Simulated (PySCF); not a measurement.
Isomers of CH3B2N. Gas-phase values, no solvent. One relaxed conformer stands for each flexible species; it need not be the lowest. Strings in code marks are SMILES. All members: neutral, multiplicity 1. Level: PBE0-D3(BJ)/def2-TZVP (PySCF), beside PBE-D3(BJ)/def2-TZVP // PBE0-D3(BJ)/def2-TZVP (PySCF) at the same geometries. Delta-SCF ions had no search for a lower state.  The removal energy is E(N − 1 electrons) − E(N electrons) at the parent's geometry.

| species | vertical ionisation energy (Delta-SCF), PBE (eV) | vertical ionisation energy (Delta-SCF), PBE0-D3(BJ) (eV) |
|---|---|---|
| `B=NB=C` (B–N–B–C torsion 3°) | 8.08 | 7.93 |
| `[H]/B=C/N=B` (B–C–N–B torsion 180°) | 8.15 | 8.08 |
| `B=C=BN` (C–B–N–H torsion 75°) | 8.60 | 8.54 |
| `NC1=BB1` (H–N–C–B torsion 178°) | 8.78 | 8.77 |
| `[H]/B=C\B=N` (B–C–B–N torsion 0°) | 8.96 | withheld |
| `C=BB=N` (C–B–B–N torsion 20°) | 8.99 | 9.05 |
| `NB1B=C1` (H–N–B–C torsion 180°) | 9.20 | 9.26 |
| `BBC#N` (H–B–B–C torsion 91°) | 11.00 | 11.30 |

### Question
Fit y = a + b·x, y being the vertical ionisation energy (Delta-SCF) at the first level, to the 7 complete rows by least squares, with x = the PBE value in eV. Give a, b and the rms residual, and predict the withheld value.

### Answer
Means of the 7 rows: x̄ = 8.9714, ȳ = 8.99 eV. Σ(x − x̄)² = 5.8117 and Σ(x − x̄)(y − ȳ) = 6.6505, so b = 1.144 and a = ȳ − b·x̄ = -1.273 eV. The rms residual is 0.026 eV. At x = 8.96 the line gives 8.98 eV. The run for `[H]/B=C\B=N` (B–C–B–N torsion 0°) gave 9.03 eV, so the line is off by 0.05 eV, within twice the rms residual.

Codes: PySCF.
